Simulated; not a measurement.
C2H6AlCl, charge -1, doublet, geometry from GFN2-xTB (such geometries of metal compounds can be far from the true shape) (a state made from the parent by changing its charge; the spin is typed, not shown lowest) (a gas-phase anion, which may not be bound at this level); HF/STO-3G.

A correct input:

Input for the program:
Input:
```yaml
crystal:
  periodic: [false, false, false]
  atoms:
    - {symbol: Al, position_ang: [0.36695933, 0.42865496, 0.48164830]}
    - {symbol: C, position_ang: [1.95692773, -0.65701044, -0.32656185]}
    - {symbol: H, position_ang: [1.69918177, -1.63745946, -0.75295763]}
    - {symbol: H, position_ang: [2.72486752, -0.85434747, 0.43432235]}
    - {symbol: H, position_ang: [2.46903929, -0.10900111, -1.13062786]}
    - {symbol: C, position_ang: [-0.55205430, -0.90172387, 1.80277609]}
    - {symbol: H, position_ang: [-0.81963055, -1.88313168, 1.38472315]}
    - {symbol: H, position_ang: [-1.48285509, -0.49444891, 2.22328960]}
    - {symbol: H, position_ang: [0.09686377, -1.11066967, 2.66467236]}
    - {symbol: Cl, position_ang: [-1.05218698, 0.58052645, -1.17306678]}
basis:
  gaussian:
    orbitals: STO-3G
hamiltonian:
  xc: hf
total_charge: -1
magnetization: {spin_polarized: true, initial_magnetization: 1}
```

It converges to -771.85415 Eh.

Edit:
```diff
 magnetization: {spin_polarized: true, initial_magnetization: 1}
+scf:
+  occupations: {method: fixed}
```

Q: What does the program do after this edit?

A: A plane-wave key was typed in a Gaussian-basis run. The program stops before any SCF cycle: `Error: invalid value for 'basis.gaussian': such a run doesn't read scf.occupations; remove what it names`.

Edit:
```diff
 crystal:
-  periodic: [false, false, false]
   atoms:
```

Q: Predict the outcome of the edited job.

A: periodic was left out. The program stops before any SCF cycle: `Error: YAML parse error: error: line 2 column 3: crystal: missing field 'lattice' (a structure is typed as 'lattice' and 'atoms', a molecule's as 'atoms' in Å alone, or read from a run's directory, 'checkpoint')`.

Edit:
```diff
   xc: hf
-total_charge: -1
 magnetization: {spin_polarized: true, initial_magnetization: 1}
```

Q: What happens when this is run?

A: total_charge was left out, so the charge is taken as 0. The program stops before any SCF cycle: `Error: a molecule whose nuclei and cores have a total charge of 48 cannot have a net charge of 0 together with 1 unpaired electrons`.

Edit:
```diff
 total_charge: -1
-magnetization: {spin_polarized: true, initial_magnetization: 1}
+magnetization: {spin_polarized: true, initial_magnetization: 2}
```

Q: What happens when this is run?

A: initial_magnetization was given the multiplicity, not the unpaired electrons. The program stops before any SCF cycle: `Error: a molecule whose nuclei and cores have a total charge of 48 cannot have a net charge of -1 together with 2 unpaired electrons`.
